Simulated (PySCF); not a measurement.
## Cf⁵⁹⁺ (californium, charge +59): PBE calculation

Configuration: [Kr] 4d3, high-spin 4F determinant. All numbers are calculated (PySCF 2.14, the spin-free X2C one-electron Hamiltonian (Gaussian nucleus), in an even-tempered Gaussian basis (18 s from 8.9 bohr⁻², ratio 2.5; 14 p from 12 bohr⁻², ratio 2.5; 8 d from 12 bohr⁻², ratio 2.5; 4 f from 49 bohr⁻², ratio 2.7; 3 g from 73 bohr⁻², ratio 2.7)).

```json
{
  "Total energy": "-30172.81 hartree",
  "One-electron energy": "-35266.16 hartree",
  "Hartree (Coulomb) energy": "5502.89 hartree",
  "Exchange-correlation energy": "-409.54 hartree",
  "⟨S²⟩": "3.7500",
  "⟨L²⟩": "12.000",
  "Sum of ⟨r⟩": "5.830 bohr",
  "Sum of ⟨r²⟩": "1.366 bohr²"
}
```

```csv
shell,electrons,mean orbital energy (eV),spread (eV),"rms radius, mean of both spins (bohr)"
1s α,1,-138215.7,0,0.0138
1s β,1,-138215.6,0,0.0138
2s α,1,-29205.3,0,0.0561
2s β,1,-29200.1,0,0.0561
2p α,3,-24546.3,0,0.0537
2p β,3,-24541.8,0,0.0537
3s α,1,-9915.1,0,0.142
3s β,1,-9912.6,0,0.142
3p α,3,-8623.7,0,0.147
3p β,3,-8620.8,0,0.147
3d α,5,-7550.8,0.284,0.135
3d β,5,-7546.3,2.863,0.135
4s α,1,-4646.1,0,0.285
4s β,1,-4633.2,0,0.285
4p α,3,-4169.3,0,0.304
4p β,3,-4156.9,0,0.304
4d α,3,-3750.6,0,0.302
```

Spin-orbit coupling is strong in this species (close to jj coupling), so the high-spin LS determinant is a model state, not a physical level.

Densities and radii are taken from the X2C orbitals without a picture-change correction, which distorts them close to the nucleus.
